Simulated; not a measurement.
C₃H₈AlNO₂, singlet, at a GFN2-xTB geometry (such geometries of metal compounds can be far from the true shape); SC-NEVPT2/STO-3G, CASSCF(4,4).

The program was given this input:
Input:
```yaml
crystal:
  periodic: [false, false, false]
  atoms:
    - {symbol: Al, position_ang: [0.94013618, 0.08072677, -0.46454894]}
    - {symbol: C, position_ang: [2.16492040, 1.45238393, 0.31702844]}
    - {symbol: H, position_ang: [3.12333057, 1.49958928, -0.20189598]}
    - {symbol: H, position_ang: [2.39555501, 1.25287915, 1.36341231]}
    - {symbol: H, position_ang: [1.74420868, 2.45672926, 0.26957465]}
    - {symbol: O, position_ang: [1.21430233, -1.51697488, -0.09257517]}
    - {symbol: H, position_ang: [1.54253642, -2.37344994, 0.12812952]}
    - {symbol: O, position_ang: [0.16494623, 0.44371125, -1.89049855]}
    - {symbol: H, position_ang: [-0.12761042, 0.75146658, -2.73294143]}
    - {symbol: C, position_ang: [-3.10946058, -0.62667288, 1.14729102]}
    - {symbol: C, position_ang: [-1.79253777, -0.12405638, 0.91561695]}
    - {symbol: N, position_ang: [-0.73995382, 0.28727179, 0.74128891]}
    - {symbol: H, position_ang: [-3.06855711, -1.71258676, 1.22649821]}
    - {symbol: H, position_ang: [-3.75219049, -0.34978926, 0.31222801]}
    - {symbol: H, position_ang: [-3.51088734, -0.20900760, 2.07007976]}
basis:
  gaussian:
    orbitals: STO-3G
magnetization: {spin_polarized: false}
correlation: {method: sc_nevpt2, electrons: all, active_space: {window: {electrons: 4, orbitals: 4}}}
```

Output, abridged:

```
Functional definition: HF
625 factors; integrals over basis functions are off by at most 5.0e-5 eV
mean field evaluation 1: about -15160.0159 eV, gradient 4.2e1 eV
mean field evaluation 2: about -15160.1591 eV, gradient 4.2e1 eV
mean field evaluation 4: about -15165.7165 eV, gradient 6.3e0 eV
mean field evaluation 8: about -15165.8286 eV, gradient 1.7e-4 eV
mean field -15165.82860494 eV, -557.3339214637 hartree, gradient 1.8e-6 eV, S^2 0.000000; 0 other end points of the search recorded, 0 dependent functions left out
reference -15165.82860494 eV, -557.3339214637 hartree; 31, 31 occupied and 16, 16 virtual orbitals, 625 factors
state -15168.30335884 eV, -557.4248669922 hartree
state -15168.30335884 eV, -557.4248669922 hartree; corrected -15174.85921621 eV, -557.6657903067 hartree
Total energy: -15174.85921621 eV, -557.6657903067 hartree
```
